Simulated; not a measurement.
One geometry of AlMe2(OEt) (C₄H₁₁AlO), several levels of theory.

```yaml
crystal:
  periodic: [false, false, false]
  atoms:
    - {symbol: Al, position_ang: [0.543831, 0.934420, 0.250714]}
    - {symbol: C, position_ang: [2.425271, 0.732021, 0.736783]}
    - {symbol: H, position_ang: [3.074620, 0.885174, -0.144341]}
    - {symbol: H, position_ang: [2.648272, -0.283777, 1.105777]}
    - {symbol: H, position_ang: [2.754332, 1.450693, 1.505571]}
    - {symbol: C, position_ang: [-0.540294, 2.493578, 0.709977]}
    - {symbol: H, position_ang: [-0.020094, 3.207040, 1.370178]}
    - {symbol: H, position_ang: [-1.479728, 2.199677, 1.210011]}
    - {symbol: H, position_ang: [-0.841287, 3.047553, -0.197201]}
    - {symbol: O, position_ang: [-0.180591, -0.294294, -0.649694]}
    - {symbol: C, position_ang: [-0.795428, -1.342581, -1.315424]}
    - {symbol: C, position_ang: [-1.368671, -2.363016, -0.345263]}
    - {symbol: H, position_ang: [-1.607431, -0.955401, -1.964361]}
    - {symbol: H, position_ang: [-0.068675, -1.842380, -1.987952]}
    - {symbol: H, position_ang: [-1.855144, -3.191147, -0.885426]}
    - {symbol: H, position_ang: [-0.571665, -2.784689, 0.288104]}
    - {symbol: H, position_ang: [-2.117307, -1.892870, 0.312547]}
basis:
  gaussian: {orbitals: def2-TZVP, initial_orbitals: start.molden}
hamiltonian: {xc: r2scan, dispersion: d4}
scf: {omitted_lower_state_checks: [starts]}
output: {orbitals: {seedname: orbitals}}
```

The file start.molden holds the orbitals of an earlier run on this structure, at another level or in another basis.

```sh
$ dft run in.yaml --threads 4 --pin off --events-out ev --progress --plain --max-ram 4787MiB
```

Output, abridged:

```
Functional definition: r2SCAN
  name "r2SCAN"
  cite "Furness, Kaplan, Ning, Perdew & Sun, J. Phys. Chem. Lett. 11, 8208 (2020) doi:10.1021/acs.jpclett.0c02405"
  cite "Furness, Kaplan, Ning, Perdew & Sun, J. Phys. Chem. Lett. 11, 9248 (2020) doi:10.1021/acs.jpclett.0c03077"
  parent r2scan
  parameter k0 = 0.174
  parameter k1 = 0.065
  parameter a1 = 4.9479
  exchange = r2scan_x(k0 = k0, k1 = k1, a1 = a1)
  correlation = r2scan_c
these checks for a lower state are left out or cut short: starts
1614 factors; their error is unknown
mean field evaluation 1: about -12971.4732 eV, gradient 6.2e0 eV
mean field evaluation 2: about -12971.5178 eV, gradient 5.1e-2 eV
mean field evaluation 4: about -12971.4804 eV, gradient 3.9e-4 eV
mean field -12971.48035273 eV, -476.6931105778 hartree, gradient 1.2e-5 eV, S^2 0.000000; 0 other end points of the search recorded, 0 dependent functions left out
reference -12971.48036897 eV, -476.6931111744 hartree; 28, 28 occupied and 230, 230 virtual orbitals, 1614 factors
Total energy: -12971.56167877 eV, -476.6960992545 hartree
Checks for a lower state left out: starts
```

Hardware: 4 threads of Arm Neoverse V2 on a shared host. Wall time 5.5 s.

First input, but with `hamiltonian: {xc: {name: revPBE}, dispersion: d4}` (abridged; 2.5 s):

```
Functional definition: revPBE
mean field -12972.41144779 eV, -476.7273276900 hartree, gradient 1.8e-5 eV, S^2 0.000000
Total energy: -12973.32947033 eV, -476.7610643961 hartree
Checks for a lower state left out: starts
```

First input, but with `correlation: {method: mp2}` and without the key `hamiltonian` (abridged; 3.7 s):

```
Functional definition: HF
mean field -12920.41527729 eV, -474.8165036682 hartree, gradient 4.5e-6 eV, S^2 0.000000
10 core orbitals not correlated: weight in the atoms' cores, before any rotation towards them, 1.000 or more for the frozen orbitals, at most 0.000 for the correlated occupied ones
second order -27.02430010 eV of doubles, -0.00000000 eV of singles
Total energy: -12947.43957738 eV, -475.8096283790 hartree
Checks for a lower state left out: starts
```

First input, but with `hamiltonian: {xc: pbe}`, `correlation: {method: rpa}` and without the key `output` (abridged; 7.5 s):

```
Functional definition: PBE
mean field -12963.72018541 eV, -476.4079296889 hartree, gradient 2.1e-6 eV, S^2 0.000000
10 core orbitals not correlated: weight in the atoms' cores, before any rotation towards them, 1.000 or more for the frozen orbitals, at most 0.000 for the correlated occupied ones
Total energy: -12963.80528998 eV, -476.4110572239 hartree
Checks for a lower state left out: starts
```

As the first input, with `gaussian: {orbitals: def2-SVP, initial_orbitals: start.molden}`, `hamiltonian: {xc: pbe0, dispersion: d4}` (abridged; 1.8 s):

```
Functional definition: PBE0
mean field -12955.79924563 eV, -476.1168405207 hartree, gradient 2.1e-5 eV, S^2 0.000000
Total energy: -12956.05233861 eV, -476.1261415161 hartree
Checks for a lower state left out: starts
```

Geometry: r2SCAN-D4/def2-SVP.

Correlated methods freeze 10 core orbitals.
